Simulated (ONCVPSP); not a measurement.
## Re (Z = 75): ONCV pseudisation with PBE, fully relativistic reference atom.

The input file (ONCVPSP 4.0.1):

```
# ATOM AND REFERENCE CONFIGURATION
# atsym  z   nc   nv     iexc    psfile
  Re 75.00   12    3        4      upf
#
#   n    l    f
    1    0    2.00
    2    0    2.00
    2    1    6.00
    3    0    2.00
    3    1    6.00
    3    2   10.00
    4    0    2.00
    4    1    6.00
    4    2   10.00
    4    3   14.00
    5    0    2.00
    5    1    6.00
    5    2    5.00
    6    0    1.00
    6    1    1.00
#
# PSEUDOPOTENTIAL AND OPTIMIZATION
# lmax
    2
#
#   l,   rc,      ep,       ncon, nbas, qcut
    0    2.60    0.00    4    8    2.90
    1    1.25    0.00    5    9    6.40
    2    2.00    0.00    4    9    6.80
#
# LOCAL POTENTIAL
# lloc, lpopt,  rc(5),   dvloc0
    4    5    1.25    0.00
#
# VANDERBILT-KLEINMAN-BYLANDER PROJECTORs
# l, nproj, debl
    0    3    2.50
    1    2    0.30
    2    2    2.50
#
# MODEL CORE CHARGE
# icmod, fcfact, rcfact
    3    3.00    1.70
#
# LOG DERIVATIVE ANALYSIS
# epsh1, epsh2, depsh
   -2.00    5.00    0.02
#
# OUTPUT GRID
# rlmax, drl
    6.00    0.01
#
# TEST CONFIGURATIONS
# ncnf
    4
# nvcnf
#   n    l    f
    3
    5    2    5.00
    6    0    2.00
    6    1    0.00
#
    3
    5    2    5.00
    6    0    1.00
    6    1    0.00
#
    3
    5    2    5.00
    6    0    0.00
    6    1    0.00
#
    3
    5    2    4.00
    6    0    2.00
    6    1    0.00
#
```

Command:

```bash
oncvpspr.x < Re.dat > Re.out
```

Resulting log (shortened: citation, most of the input echo, consistency checks and plot data are left out):

```
[... start of the log left out ...]
    4    0    2.00    -2.2072955D+01
    4    1    6.00    -1.5727984D+01    -1.8408637D+01
    4    2   10.00    -9.2240843D+00    -9.7192916D+00
    4    3   14.00    -1.5707384D+00    -1.6630335D+00
    5    0    2.00    -3.1870116D+00
    5    1    6.00    -1.6771536D+00    -2.0805844D+00
    5    2    5.00    -2.3998941D-01    -2.7337506D-01
    6    0    1.00    -2.5943778D-01
    6    1    1.00    -7.1954132D-02    -9.4105805D-02

Reference configufation results
  iterations    30
  all-electron total energy (Ha)   -1.67176034D+04

Begin loop to  construct optimized pseudo wave functions
and semi-local pseudopoentials for all angular momenta

   Wellstate for l =  0  n =  8 kap= -1
     eigenvalue =   2.2406
     asymptotic potential =   2.7406
     half-point radius =  4.1906

   Wellstate for l =  0  n = 10 kap= -1
     eigenvalue =   4.7406
     asymptotic potential =   5.2406
     half-point radius =  4.7258

Calculating optimized projector #   1

 for l=   0

    Fraction of norm inside rc  0.397822
    Optimizing pswf for qcut=   2.90 a_B^-1,  ecut=   4.21 Ha
    Residual kinetic energy error=  3.30D-04 Ha
 ERROR pspot:  first pseudo wave function has node,          program will stop
 ERROR pspot: try changing psp parameters for this l
```

The run stopped because the optimised pseudo-wave of the first projector has a node, so the radial equation cannot be inverted for a potential.

The run took about 0.5 s on one core of a shared server CPU.
